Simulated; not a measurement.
Values are calculated unless marked as measured or tabulated.
The table gives one normalised radial function P(r) = r R(r) of Pa+ in [Rn] 5f2 7s1 7p1 (r in bohr). Code: a radial shooting solver on a logarithmic mesh with Libxc functionals. Model: scalar-relativistic Kohn-Sham, BLYP, spin-polarised, spherical densities, point nucleus; open shells are filled with parallel spins first (spin-orbit coupling, left out, can overturn this in heavy ions).

r,P
0.001236,0.0000
0.001715,0.0000
0.002362,0.0001
0.003279,0.0002
0.004552,0.0004
0.006268,0.0009
0.008701,0.0020
0.01198,0.0046
0.01663,0.0101
0.02291,0.0210
0.0318,0.0413
0.04379,0.0727
0.06079,0.1118
0.08372,0.1356
0.1162,0.1042
0.16,-0.0077
0.2222,-0.1520
0.3084,-0.1763
0.4247,0.0045
0.5896,0.2511
0.812,0.2711
1.127,-0.0295
1.552,-0.4220
2.155,-0.6429
2.968,-0.5945
4.119,-0.3805
5.673,-0.1605
7.875,-0.0375
10.85,-0.0044
15.06,-0.0002

Which n and l does it have? It may be an empty orbital.

Answer. n = 6, l = 2: the number of nodes gives n - l - 1 = 3, the rise at small r (about r^(l+1), flatter next to the nucleus through relativity) gives l, and the extent must fit the shell. The curve is that of 6d up; the table hardly tells the two spins apart. 6d up (empty): eigenvalue -9.774 eV, 3 radial nodes at r = 0.157, 0.422, 1.10 bohr, <r> = 2.89 bohr, 90 % of the charge inside 4.36 bohr.

Timing: the run behind this took 0.39 s (wall time) on one thread of Arm Neoverse V2. The host was shared with other jobs, which can slow a run.
